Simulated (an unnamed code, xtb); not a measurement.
Ligand exchange: RbBr + LiI → RbI + LiBr

Species: RbBr, singlet; LiI, singlet; RbI, singlet; LiBr, singlet. The partners trade Br for I: Rb–Br and Li–I bonds give way to Rb–I and Li–Br.

Shapes, held fixed at every level: measured bond length; LiBr from PBE0-D4/def2-TZVP. Programs: unnamed code, xtb 6.7.1. Electronic energies: no zero-point or thermal term.

| level | kind | ΔE (kJ/mol) | core time (sum over the molecules) |
| --- | --- | --- | --- |
| GFN1-xTB | semi-empirical | +21.8 | – |
| HF/3-21G | Hartree–Fock | -31.4 | 3.8 s |
| BLYP/STO-3G | GGA | -59.4 | 8 s |
| B3LYP/STO-3G | global hybrid | -55.2 | 8.1 s |
| BHLYP/STO-3G | global hybrid | -48.8 | 8.1 s |
| r2SCAN0/STO-3G | global hybrid | -48.5 | 21 s |
| MP2/STO-3G | perturbation theory | -44.3 | 1.7 s |
| FCI/STO-3G | exact in the basis | -45.9 | 14 s |
| PBE0/def2-SVP | global hybrid | -11.7 | 17 s |

PBE0/def2-SVP gives ΔE = -11.7 kJ/mol; the levels span -59.4 to +21.8. They disagree on the sign: 1 of 9 are positive. The median of the levels is -45.9. No measured value is set beside it here. For atoms past krypton def2 sets carry core potentials with scalar relativity. All-electron rows are non-relativistic unless named. Relativity is left out for Br. Outer-core shells of Br, I, Li, Rb are correlated, in sets that cover them unevenly. PBE0/def2-SVP lies outside the range of all other levels here, so it shouldn't be taken on trust. Core time is wall time times threads, on shared x86 and Arm servers, and rough. Rows in sets without polarisation functions are far from converged.

Run times: 98 timed runs behind this, on 1 to 2 threads of various AMD EPYC, Arm Neoverse and Intel Xeon processors (where recorded). For example: PBE0-D4/def2-TZVP vibrational analysis in the unnamed code, 4 s on 2 threads. Some hosts were shared, so the times are rough. The unnamed code was a development build.
